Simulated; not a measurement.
Computed with an electronic-structure code on PBE0-D4/def2-TZVP structures; ΔE is electronic, products minus reactants. CBS: MP2 limit from def2 TZ/QZ plus the TZ coupled-cluster correction, frozen cores. This one scheme is used for every species. DFT in def2-TZVPP. B3LYP here is the variant with VWN-RPA as its local correlation; programs differ in this. For Ge outer-core shells are correlated without core-valence functions, which leaves a few kJ/mol of doubt a bond. Scalar relativity is left out up to krypton. One conformer a species, not always the lowest.

Consider the cleavage of the Ge–Si bond: `NC[SiH2][GeH3]` + `N=C=O` → `O=C=[N][GeH3]` + `NC[SiH3]`.

CCSD(T)/CBS gives -22.4 kJ/mol.

Question: Another level gave -56.9 kJ/mol. Which?
A. r2SCAN-D4/def2-TZVPP
B. B3LYP/def2-TZVPP
C. SCS-MP2/def2-TZVPP
D. HF/def2-TZVPP

Answer: D. HF/def2-TZVPP -56.9, r2SCAN-D4 -15.4, B3LYP -26.6, SCS-MP2/def2-TZVPP -39.2 kJ/mol.

Largest T1 diagnostic among the species: 0.018.

From PBE to PBE0 (25 % exact exchange), in def2-TZVPP and without D4, ΔE moves by −7.3 kJ/mol. In def2-TZVPP, CCSD(T) changes the Hartree–Fock value by +29.6 kJ/mol (the triples alone add +3.3 kJ/mol) and MP2 changes it by +24.4 kJ/mol.

CCSD(T)/CBS has its own doubt, a few kJ/mol and more with outer-core shells, so smaller differences from it don't rank the levels.

Wall times of runs on species here (4 to 13 atoms): PBE0-D4/def2-TZVPP single point (4 runs), 1.1 to 4.2 s each on 2 to 4 threads; PBE0-D4/def2-TZVP vibrational analysis (3 runs), 16 to 85 s each on 2 threads. They ran on various AMD EPYC and Arm Neoverse processors (where recorded). Some hosts were shared with other jobs. The program was a development build.
